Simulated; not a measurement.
`COB(Br)OC` + `O[Si]Cl` → `COB(O)Br` + `CO[Si]Cl`  (redistribution)

Isolated molecules relaxed with PBE0-D4/def2-TZVP; ΔE leaves out vibrations. CCSD(T)/CBS is the MP2 limit (def2-TZVPP, def2-QZVPP) plus CCSD(T) − MP2 in def2-TZVPP, frozen cores. This one scheme is used for every species. Functionals use def2-TZVPP. For Br outer-core shells are correlated without core-valence functions, which leaves a few kJ/mol of doubt a bond. Scalar relativity is left out up to krypton. One conformer a species, not always the lowest.

```csv
level,ΔE (eV)
LDA (SPW92),-0.05
PBE-QIDH,-0.02
```

Task: What does CCSD(T)/CBS give? (Best estimate.)

Result: the program gave: -0.01 eV. The listed levels differ from it by -0.04, -0.01 eV.

Largest T1 diagnostic among the species: 0.014.

Leaving LDA and LC-ωPBE aside and taking each functional with its dispersion term where it has one, the values, not all of them listed here, spread over 0.05 eV, from revPBE-D4 to ωB97X-V.

CCSD(T)/CBS has its own doubt, a few kJ/mol and more with outer-core shells, so smaller differences from it don't rank the levels.

Wall times of runs on species here: PBE0-D4/def2-TZVP vibrational analysis (4 runs), 26 s to 2.3 min each. They ran on 2 to 4 threads of Arm Neoverse V1 (where recorded), plus one NVIDIA H100 GPU for one of the runs. Some shared hosts and GPUs; development build.
